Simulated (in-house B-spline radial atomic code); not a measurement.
Binding energies in At⁺

NIST's tabulated ground configuration is [Xe] 4f14 5d10 6s2 6p4; each binding energy is the energy of the ion with one electron taken from that subshell, relaxed, less that of the parent. Computed with a B-spline radial code for spherical atoms: Dirac-Kohn-Sham PBE0, spherical fractional occupations, Fermi nucleus of rms radius 5.53912 fm. Energies include first-order Breit, QED and recoil terms.

Caution: exact exchange at fractional occupations of open shells leaves self-interaction of up to several eV.

```csv
subshell,X-ray name,binding energy (eV),-ε (eV),relaxation (eV)
1s,K,95954.5,95858.6,-593.0
2s,L1,17446.2,17413.4,-105.4
2p1/2,L2,16813.9,16745.3,-138.9
2p3/2,L3,14225.7,14144.6,-123.3
3s,M1,4288.8,4274.2,-29.8
3p1/2,M2,3988.6,3970.5,-32.5
3p3/2,M3,3406.7,3382.4,-32.3
3d3/2,M4,2921,2887.0,-39.3
3d5/2,M5,2799.5,2763.6,-39.4
4s,N1,1034.5,1024.1,-13.8
4p1/2,N2,901.1,890.3,-13.8
4p3/2,N3,756.1,743.0,-14.6
4d3/2,N4,539.4,525.5,-14.5
4d5/2,N5,512.6,498.0,-14.9
4f5/2,N6,229.4,214.2,-14.9
4f7/2,N7,223.2,207.6,-15.1
5s,O1,209,201.9,-7.8
5p1/2,O2,160.5,153.5,-7.5
5p3/2,O3,131.1,123.5,-7.8
5d3/2,O4,60.66,53.75,-6.90
5d5/2,O5,56.82,49.76,-6.99
6s,P1,33.94,29.58,-4.44
6p,-,19.25,15.19,-4.07
```

Relaxation = -ε minus the binding energy without Breit, QED and recoil terms. With a density functional, K lines can miss by some tenths of a per cent, more in light atoms. For a density functional the relaxation so defined is negative, because -ε of a Kohn-Sham level is smaller than the binding energy.

Emission lines follow as differences of binding energies, with λ = 12398.42 eV·Å / E:

```json
{"line": "K-L3", "holes": "1s → 2p3/2", "energy (eV)": "81728.8", "wavelength (Å)": "0.1517"}
{"line": "K-L2", "holes": "1s → 2p1/2", "energy (eV)": "79140.6", "wavelength (Å)": "0.15666"}
{"line": "K-M3", "holes": "1s → 3p3/2", "energy (eV)": "92547.8", "wavelength (Å)": "0.13397"}
{"line": "L3-M5", "holes": "2p3/2 → 3d5/2", "energy (eV)": "11426.2", "wavelength (Å)": "1.0851"}
{"line": "L2-M4", "holes": "2p1/2 → 3d3/2", "energy (eV)": "13892.9", "wavelength (Å)": "0.89243"}
{"line": "L1-M3", "holes": "2s → 3p3/2", "energy (eV)": "14039.5", "wavelength (Å)": "0.88311"}
{"line": "L3-M1", "holes": "2p3/2 → 3s", "energy (eV)": "9936.9", "wavelength (Å)": "1.2477"}
{"line": "L2-N4", "holes": "2p1/2 → 4d3/2", "energy (eV)": "16274.5", "wavelength (Å)": "0.76183"}
{"line": "M5-N7", "holes": "3d5/2 → 4f7/2", "energy (eV)": "2576.3", "wavelength (Å)": "4.8125"}
{"line": "M4-N6", "holes": "3d3/2 → 4f5/2", "energy (eV)": "2691.6", "wavelength (Å)": "4.6063"}
```

**Question.** What screening constant σ does Moseley's law, E = (3/4)·13.6057 eV·(Z - σ)², need for K-L3?

**Answer.** σ = -4.49.

Moseley's non-relativistic formula needs a falling, then negative, screening constant for heavy elements, because relativity binds the 1s electron more strongly than the formula allows.

**Question.** What does it cost to remove both a 4f7/2 and a 5d5/2 electron?

**Answer.** 298.06 eV, which is 18.03 eV more than the two single binding energies together.

**Question.** What does it cost to remove both a 4f5/2 and a 5p1/2 electron?

**Answer.** 411.65 eV, which is 21.79 eV more than the two single binding energies together.

**Question.** What does it cost to remove both a 4p3/2 and a 5p1/2 electron?

**Answer.** 938.55 eV, which is 21.98 eV more than the two single binding energies together.

Cost: 37 timed runs behind this took 1.6 to 2.3 s of wall time each (median 1.6 s), on one thread (processor not recorded).
